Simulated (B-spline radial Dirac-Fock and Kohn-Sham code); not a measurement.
# Scattering functions of Tm⁶⁸⁺

System: the Tm⁶⁸⁺ ion, 1s1.

Model: Dirac-Fock densities. Program: a B-spline atomic structure program. f₀ is the Fourier transform of the spherical electron density, S the Waller-Hartree incoherent function, and s = sin θ/λ.

| s (Å⁻¹) | f₀ | S |
| --- | --- | --- |
| 0 | 1.000 | 0.000 |
| 0.06 | 1.000 | 0.000 |
| 0.07 | 1.000 | 0.000 |
| 0.09 | 1.000 | 0.000 |
| 0.12 | 1.000 | 0.000 |
| 0.15 | 1.000 | 0.000 |
| 0.19 | 1.000 | 0.000 |
| 0.23 | 1.000 | 0.000 |
| 0.29 | 1.000 | 0.001 |
| 0.37 | 0.999 | 0.001 |
| 0.47 | 0.999 | 0.002 |
| 0.59 | 0.999 | 0.003 |
| 0.74 | 0.998 | 0.004 |
| 0.93 | 0.997 | 0.007 |
| 1.18 | 0.995 | 0.011 |
| 1.48 | 0.991 | 0.017 |
| 1.86 | 0.987 | 0.027 |
| 2.35 | 0.979 | 0.042 |
| 2.96 | 0.966 | 0.066 |
| 3.72 | 0.948 | 0.102 |
| 4.69 | 0.919 | 0.155 |
| 5.9 | 0.877 | 0.232 |
| 7.43 | 0.815 | 0.336 |

f₀ starts at the number of electrons, 1. The sum of ⟨r²⟩ over the electrons is 0.0005343 bohr².

Values without a named source are computed, but for edge energies of neutral atoms, which are taken from tables.
